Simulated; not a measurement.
The numbers below are computed, except where a source is named.
Exchange energies: the exact (Fock) value of the Kohn-Sham orbitals and density-functional approximations, as 100 (|E| - |E exact|)/|E exact|, negative where the magnitude is too small. Species: Ra2+ [Rn]; Am [Rn] 5f7 7s2; P4+ [Ne] 3s1; Cu [Ar] 3d10 4s1. Code: a radial shooting solver on a logarithmic mesh with Libxc functionals. Model: non-relativistic Kohn-Sham, exchange-only PBE, spin-polarised, spherical densities, point nucleus. Every spin shell is full or empty, so the densities are truly spherical. Functionals are evaluated on that one density, not self-consistently.

functional           Ra2+        Am       P4+        Cu
exact (hartree)  -401.055  -454.699  -21.2899  -65.4897
LDA                 -3.69     -3.51     -8.37     -5.61
B88                 +0.02     +0.06     -0.02     +0.57
PBE                 -0.38     -0.32     -0.60     +0.08
PBEsol              -1.78     -1.67     -3.66     -2.25
revPBE              -0.30     -0.25     -0.12     +0.30
PW91                0.00     +0.05     -0.19     +0.52
PW86                -0.47     -0.44     +0.50     +0.70
WC                  -0.64     -0.57     -1.72     -0.58
B86b                -0.05     -0.01     +0.05     +0.60
G96                 +0.43     +0.48     +0.09     +0.78
EV93                -0.59     -0.55     +1.43     +0.73
revTPSS             -0.94     -0.88     -0.41     -0.27
MS2                 -0.71     -0.67     +0.13     +0.10
TASK                -1.78     -1.71     -2.77     -2.39
MVS                 +0.03     +0.04     -0.23     +0.33

Timing: 4 timed runs behind this took 0.1 to 0.32 s of wall time each, on one thread of Arm Neoverse V2. The hosts were shared, so the times are rough.
